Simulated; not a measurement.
Series Ta(S)X3: PBE0-D4/def2-TZVP single points on relaxed structures, gas phase. Core potentials for Ta, no spin–orbit coupling. Binding counts from free atoms in the multiplicity of their measured ground term, without zero-point energy. Names give formal oxidation states. The structures are stationary points that may keep the symmetry of their start. Remarks come from the PBE and PBE0 runs and from stability tests at other levels; not every state was tested. HOMO above LUMO (over both spins in singlets and doublets, within one spin in higher multiplets; at PBE or PBE0), or a gap under 0.15 eV within one spin, warns that the state may not be the lowest or that an electron is smeared out.

| species | atoms | state | geometry | HOMO (eV) | LUMO (eV) | gap (eV) | vertical IE (eV) | vertical triplet (eV) | binding per atom (eV) | point group (within 0.1 Å) | remarks |
| --- | --- | --- | --- | --- | --- | --- | --- | --- | --- | --- | --- |
| TaSF3 | 5 | singlet | PBE0-D4/def2-SVP | -8.38 | -2.21 | 6.17 | 10.59 | 3.79 | 4.97 | C3v | – |
| TaS(OSiH3)3 (TaSi3SO3H9) | 17 | singlet | r2SCAN-D4/def2-SVP | -7.29 | -1.13 | 6.16 | 9.06 | 3.90 | 3.86 | – | gap within one spin near zero at PBE or PBE0 (+1 doublet) |
| TaS(NMe2)3 (C6H18N3STa) | 29 | singlet | PBE-D4/def2-SVP | -6.15 | -0.66 | 5.50 | 7.51 | 3.82 | 4.08 | – | gap within one spin near zero at PBE or PBE0 (triplet) |
| TaS(OiPr)3 (C9H21O3STa) | 35 | singlet | PBE-D4/def2-SVP | -6.99 | -0.79 | 6.19 | 8.62 | 3.88 | 4.32 | – | gap within one spin near zero at PBE or PBE0 (+1 doublet) |

Problem. Estimate the rows for TaSCl3 (singlet, r2SCAN-D4/def2-SVP geometry); TaS(OH)3 (TaSO3H3) (singlet, PBE-D4/def2-SVP geometry).

Solution. 
| species | atoms | state | geometry | HOMO (eV) | LUMO (eV) | gap (eV) | vertical IE (eV) | vertical triplet (eV) | binding per atom (eV) | point group (within 0.1 Å) | remarks |
| --- | --- | --- | --- | --- | --- | --- | --- | --- | --- | --- | --- |
| TaSCl3 | 5 | singlet | r2SCAN-D4/def2-SVP | -8.32 | -3.00 | 5.32 | 10.13 | 3.22 | 4.13 | C3v | gap within one spin near zero at PBE or PBE0 (+1 doublet) |
| TaS(OH)3 (TaSO3H3) | 8 | singlet | PBE-D4/def2-SVP | -7.54 | -1.18 | 6.35 | 9.60 | 3.95 | 4.45 | C3v | – |

The gap (eV) runs from 5.32 (TaSCl3) to 6.35 (TaS(OH)3). The vertical IE (eV) runs from 7.51 (TaS(NMe2)3) to 10.59 (TaSF3). The vertical triplet (eV) runs from 3.22 (TaSCl3) to 3.95 (TaS(OH)3).

Wall times, where recorded: PBE0-D4/def2-SVP relaxation (5 atoms), 8.5 s on 4 threads; PBE0-D4/def2-TZVP single point (19 runs, 5 to 35 atoms), 1.9 to 69 s each on 2 to 4 threads, plus one NVIDIA H100 GPU for 10 of the runs; r2SCAN-D4/def2-SVP relaxation (2 runs, 5 to 17 atoms), 23 to 55 s each on 2 to 4 threads, plus one NVIDIA H100 GPU for one of the runs; PBE-D4/def2-SVP relaxation (3 runs, 8 to 35 atoms), 12 s to 2.1 min each on 2 to 4 threads, plus one NVIDIA H100 GPU for 2 of the runs. They ran on 2 to 4 threads of various AMD EPYC and Arm Neoverse processors, plus one NVIDIA H100 GPU for 13 of the runs. This isn't a like-for-like benchmark. The hosts and some GPUs were shared with other jobs. The program was a development build.
